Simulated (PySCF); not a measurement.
Mg(H)(iPr) (C3H8Mg), SMILES [CH](C)(C)[MgH]. Heavy atoms are numbered as in [MgH:1][CH:3]([CH3:4])[CH3:5]. Hydrogens are named by the atom that carries them.

The structure is a stationary point at ωB97X-D3(BJ)/def2-SVP.

Method: r2SCAN/def2-TZVP in PySCF.

Atomic charges (e), one atom of each kind:

| atom | Löwdin | IAO | meta-Löwdin | Mulliken |
|---|---|---|---|---|
| Mg1 (MgH) | 0.52 | 1.24 | 1.13 | 0.52 |
| H on Mg1 | -0.20 | -0.57 | -0.51 | -0.18 |
| C3 (CH) | -0.49 | -0.68 | -0.59 | ___ |
| C4 (CH3) | -0.33 | -0.42 | -0.34 | ___ |
| H on C3 | 0.14 | 0.11 | 0.08 | ___ |
| H on C4 | 0.11 | 0.12 | 0.09 | 0.09 |

Task: Some entries are withheld; supply them. (An estimate is asked for; the answer gives what the named calculation found.)

Result: 
- C3 (CH), Mulliken: -0.36
- C4 (CH3), Mulliken: -0.32
- H on C3, Mulliken: 0.10
